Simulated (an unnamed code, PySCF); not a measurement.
Energy difference R1 + R2 → P1, each structure at its B3LYP-D3(BJ)/def2-TZVP stationary point, reached from a drawn start (curvature not checked).
R1: H6OSi2 (SMILES [SiH3]O[SiH3]), charge 0, multiplicity 1.
P1, H8O2Si2 (SMILES O.[SiH3]O[SiH3]) (charge 0, multiplicity 1):
```xyz
12

O     -0.1408    -0.0631     0.2275
Si     1.4595    -0.0056     0.6416
H      1.5689     0.1729     2.1088
H      2.1116    -1.2652     0.2359
H      2.0861     1.1427    -0.0455
Si    -1.6385     0.0119     0.9140
H     -2.5398    -0.8637     0.1380
H     -1.5683    -0.4415     2.3217
H     -2.1341     1.4057     0.8687
H     -0.0230    -0.3271    -1.7956
O      0.3733    -0.3452    -2.6769
H      0.4452     0.5783    -2.9381
```
R2: H2O (SMILES O), charge 0, multiplicity 1.

P less R. No zero-point or thermal terms. One arrangement of each flexible species, with no search for the lowest. No counterpoise correction.

Frozen-core correlation throughout.

Codes used: the unnamed code with Gaussian orbitals; PySCF for the D3/D4 terms. All values are computed, each at the level named.

```tsv
level	reaction energy (kJ/mol)
HF/aug-cc-pV(D+d)Z	-5.3
revPBE/def2-TZVPPD	-1.8
B97M-V/def2-TZVPPD	-10.7
B3LYP/def2-TZVPPD	-5.4
PBE0-D4/def2-TZVPPD	-12.7
wB97X-V/def2-TZVPPD	-12.2
MP2/aug-cc-pV(D+d)Z	?
SCS-MP2/aug-cc-pV(Q+d)Z	?
CCSD(T)/aug-cc-pV(T+d)Z	?
```

Q: Complete the blanks.

A: 
- MP2/aug-cc-pV(D+d)Z, reaction energy (kJ/mol): -18.8
- SCS-MP2/aug-cc-pV(Q+d)Z, reaction energy (kJ/mol): -9.9
- CCSD(T)/aug-cc-pV(T+d)Z, reaction energy (kJ/mol): -14.3
